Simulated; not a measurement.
Se I, configuration [Ar] 3d10 4s2 4p3.5 5s0.5 (fractional occupations, a model configuration). All-electron calculation, scalar-relativistic Kohn-Sham, TASK exchange with Perdew-Wang LDA correlation, spin-polarised, spherical densities, finite nucleus; open shells are filled with parallel spins first; meta-GGA in the generalised Kohn-Sham scheme; Fermi nuclear charge, rms radius 4.14 fm. Program: a radial shooting solver on a logarithmic mesh with Libxc functionals.

Normalised radial functions P(r) = r R(r), r in bohr:

r,3d up,4p up
0.003239,0.0000,0.0014
0.003771,0.0000,0.0019
0.004425,0.0001,0.0025
0.005152,0.0001,0.0034
0.006046,0.0001,0.0045
0.007038,0.0002,0.0059
0.00826,0.0003,0.0079
0.009615,0.0005,0.0104
0.01128,0.0008,0.0137
0.01314,0.0012,0.0179
0.01542,0.0020,0.0235
0.01795,0.0030,0.0303
0.02106,0.0046,0.0394
0.02452,0.0070,0.0500
0.02877,0.0108,0.0636
0.03349,0.0161,0.0791
0.03931,0.0244,0.0980
0.04613,0.0366,0.1193
0.0537,0.0533,0.1409
0.06301,0.0781,0.1637
0.07336,0.1109,0.1833
0.08609,0.1579,0.1987
0.1002,0.2171,0.2044
0.1176,0.2975,0.1965
0.1369,0.3928,0.1716
0.1607,0.5130,0.1240
0.187,0.6433,0.0578
0.2195,0.7910,-0.0304
0.2555,0.9325,-0.1242
0.2999,1.0700,-0.2204
0.3491,1.1744,-0.2931
0.4097,1.2405,-0.3323
0.4769,1.2501,-0.3203
0.5597,1.2000,-0.2491
0.6516,1.0995,-0.1290
0.7646,0.9504,0.0386
0.8901,0.7843,0.2173
1.045,0.6045,0.4050
1.226,0.4381,0.5709
1.427,0.3044,0.6846
1.675,0.1935,0.7427
1.95,0.1154,0.7356
2.288,0.0603,0.6677
2.663,0.0293,0.5604
3.126,0.0123,0.4241
3.639,0.0048,0.2947
4.27,0.0015,0.1778
4.971,0.0003,0.0956
5.833,0.0001,0.0429
6.791,0.0000,0.0231
7.969,0.0000,0.0099
9.278,0.0000,0.0048
10.89,0.0000,0.0023
12.67,0.0000,0.0011
14.87,0.0000,0.0004
17.32,0.0000,0.0001
20.32,0.0000,0.0000
23.66,0.0000,0.0000
27.76,0.0000,0.0000

3d up: eigenvalue -58.366 eV, 0 radial nodes, <r> = 0.631 bohr, 90 % of the charge inside 1.05 bohr. 4p up: eigenvalue -10.657 eV, 2 radial nodes at r = 0.208, 0.739 bohr, <r> = 2.14 bohr, 90 % of the charge inside 3.24 bohr.

The calculation behind this took 0.5 s of wall time on one thread (processor not recorded).
